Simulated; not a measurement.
Isolated molecules relaxed with PBE0-D4/def2-TZVP; ΔE leaves out vibrations. CCSD(T)/CBS is the MP2 limit (def2-TZVPP, def2-QZVPP) plus CCSD(T) − MP2 in def2-TZVPP, frozen cores. This one scheme is used for every species, atoms too. Functionals use def2-TZVPP. HSE06 is defined as in plane-wave codes. No spin–orbit coupling; open shells (•) take unrestricted orbitals. Elements past krypton have def2 core potentials. For Sn outer-core shells are correlated without core-valence functions, so the limit isn't a true one: a few kJ/mol of doubt a bond, and 10 to 20 or more in all where bonds break to atoms.

Consider the homolysis of the H–Sn bond: `N#[C][SnH]([Cl])[Cl]` → H• + `N#[C][Sn]([Cl])[Cl]`•.

Problem. What is ΔE at CCSD(T)/CBS? (An estimate is asked.)

Solution. The calculation gave: +78.6 kcal/mol.

Problem. What do these levels give: LDA (SPW92), r2SCANh-D4, HSE06-D4, ωB97X-V, PBE-QIDH, revPBE, LC-ωPBE, HF/def2-SVP, MP2/def2-SVP, HF/def2-QZVPP, MP2/def2-QZVPP, SCS-MP2/def2-QZVPP? (Best estimate.)

Solution. Computed: LDA (SPW92) 78.5, r2SCANh-D4 72.0, HSE06-D4 71.8, ωB97X-V 77.2, PBE-QIDH 74.9, revPBE 67.0, LC-ωPBE 75.2, HF/def2-SVP 58.5, MP2/def2-SVP 71.6, HF/def2-QZVPP 58.8, MP2/def2-QZVPP 75.8, SCS-MP2/def2-QZVPP 78.5 kcal/mol.

Largest T1 diagnostic among the species: 0.016.

In def2-TZVPP, CCSD(T) changes the Hartree–Fock value by +18.1 kcal/mol (the triples alone add −0.1 kcal/mol) and MP2 changes it by +16.0 kcal/mol; breaking electron pairs costs correlation energy, which Hartree–Fock lacks. At CCSD(T), def2-SVP lies −4.7 kcal/mol from the extrapolated value and def2-TZVPP −1.8 kcal/mol: correlation converges slowly with the basis, and small sets miss more of it in the bonded molecule than in its fragments. Leaving LDA and LC-ωPBE aside and taking each functional with its dispersion term where it has one, the values, not all of them listed here, spread over 9.4 kcal/mol, from revPBE-D4 to ωB97X-V. LDA lies +9.9 kcal/mol from PBE without D4, its usual overbinding.

Wall-clock times of runs on species here (5 to 6 atoms): LC-wPBE/def2-TZVPP single point, 2.5 s; PBE-D4/def2-TZVPP single point (2 runs), 2.4 to 16 s each; r2SCANh-D4/def2-TZVPP single point (2 runs), 6 to 45 s each; CCSD(T)/def2-SVP single point (2 runs), 4.4 to 59 s each; PBE0-D4/def2-TZVP relaxation (2 runs), 23 s to 2.9 min each; CCSD(T)/def2-TZVPP single point (2 runs), 2.1 to 25 min each. They ran on 4 threads of Arm Neoverse V1 (where recorded). Some hosts were shared with other jobs. The program was a development build.
